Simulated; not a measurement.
Fractional charge and spin in the 6s shell of mendelevium: the spin-up occupation runs from 0 to 1 and the spin-down occupation from 0 to 1; the fullest corner is Md2+, [Xe] 4f14 5d10 5f(up 6.5, down 6.5) 6p6 6s(up 1, down 1). Method: scalar-relativistic Kohn-Sham, PBE, spin-polarised, spherical densities, finite nucleus; Fermi nuclear charge, rms radius of each element as measured or else 0.836 A^(1/3) + 0.57 fm; computed with a radial shooting solver on a logarithmic mesh with Libxc functionals. Energy (eV) above the fullest corner. The planes named below are the two flat planes that join the four corners, with an edge along up + down = one added electron.

down \ up,0,0.5,1
0,182.807,131.338,83.649
0.5,131.338,83.852,40.044
1,83.649,40.044,0.000

Corners above the fullest one (they belong to Md3+ and the next ion): (up 1, down 0) 83.649 eV, (up 0, down 1) 83.649 eV, (up 0, down 0) 182.81 eV. With half an added electron in each spin the energy lies 0.202 eV from the planes, and with half an added electron in spin up alone -1.890 eV. The planes are only a guide here: the flat-plane condition holds for ground states with one frontier orbital, while this shell lies below other occupied shells, so the corners above the fullest one are inner-hole states and not the ground states of those ions.

Run times: 6 timed runs behind this took 0.43 to 0.46 s of wall time each (median 0.46 s), on one thread (processor not recorded).
